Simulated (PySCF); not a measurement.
C₄H₉NaO, triplet, at the geometry of the source list (a higher spin typed on purpose: for a closed-shell molecule this is an excited state); WB97X/6-31G in PySCF.

Starting point, a job that works:

Input for PySCF:
```python
from pyscf import gto, scf, dft

mol = gto.Mole()
mol.atom = '''
    Na    1.75540000    2.12710000    1.42110000
    O     0.33980000    0.98330000    1.23090000
    C    -0.00320000    0.13190000    0.22460000
    C     1.09250000   -0.92960000   -0.01160000
    C    -1.31440000   -0.60360000    0.59010000
    C    -0.23230000    0.89090000   -1.10010000
    H     0.79550000   -1.64270000   -0.77630000
    H     1.27870000   -1.46100000    0.91880000
    H     2.01770000   -0.43470000   -0.32360000
    H    -1.16720000   -1.15260000    1.51560000
    H    -1.61260000   -1.29120000   -0.19690000
    H    -2.09990000    0.12920000    0.74920000
    H     0.69920000    1.37720000   -1.40690000
    H    -0.98950000    1.65590000   -0.94480000
    H    -0.55990000    0.22000000   -1.89000000
'''
mol.basis = '6-31g'
mol.spin = 2
mol.verbose = 4
mol.build()

mf = dft.UKS(mol)
mf.xc = 'wb97x'
mf.kernel()
mf.analyze()
```

It converges to -395.10670 Eh.

Edit:
```diff
 mol.basis = '6-31g'
-mol.spin = 2
+mol.spin = 4
 mol.build()
```

What happens when this is run?

The spin was typed as 4, another state of the same parity. The run ends without an error, but with the wrong result: -394.79753 Eh against -395.10670 Eh for the correct input (194.0 kcal/mol). Signs: electrons (alpha, beta) 28, 24 in place of 27, 25; <S^2> 6.01 in place of 2.00.

Edit:
```diff
 '''
-mol.basis = '6-31g'
+mol.basis = '6-1g'
 mol.spin = 2
```

What does the program do after this edit?

The basis name is misspelt as 6-1g. The program stops before any SCF cycle: `pyscf.lib.exceptions.BasisNotFoundError: 6-1g`.

Edit:
```diff
 mol.spin = 2
+mol.charge = 1
 mol.build()
```

Predict the outcome of the edited job.

The charge was typed as 1. The program stops before any SCF cycle: `RuntimeError: Electron number 51 and spin 2 are not consistent`.

Edit:
```diff
-    H     1.27870000   -1.46100000    0.91880000
+H     1.14836000   -1.08902000    0.26752000
```

What happens when this is run?

Atom 8 was placed far too close to atom 4. The run ends without an error, but with the wrong result: -392.17493 Eh against -395.10670 Eh for the correct input (2.93 Eh). Signs: nuclear repulsion 277.14 Eh in place of 268.99 Eh.
